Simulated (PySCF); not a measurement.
One ligand changed at a time: L-Cu-X. Isolated molecules, 0 K electronic values unless said otherwise. One relaxed conformer stands for each flexible species; it need not be the lowest. Multiplicities are imposed; where one is given, others were not computed.

Quantity: electronic energy of isomers of CH2CuNO relative to [Cu(H2O)(CN)], in kcal/mol.

Case: [Cu(CNH)(OH)]. Geometry of [Cu(CNH)(OH)] (neutral, multiplicity 1, Å):

```xyz
6

Cu    -0.1143    -0.2104     0.0613
N     -1.5544    -2.6711     0.8619
C     -0.9642    -1.6980     0.5399
H     -2.0548    -3.4994     1.1382
O      0.7765     1.2470    -0.4215
H      0.2173     2.0438    -0.4234
```

**Question.** What is the computed electronic energy of isomers of CH2CuNO relative to [Cu(H2O)(CN)] (TPSSh-D3(BJ)/def2-TZVP // TPSS-D3(BJ)/def2-SVP (PySCF))?

**Answer.** 8.07 kcal/mol.
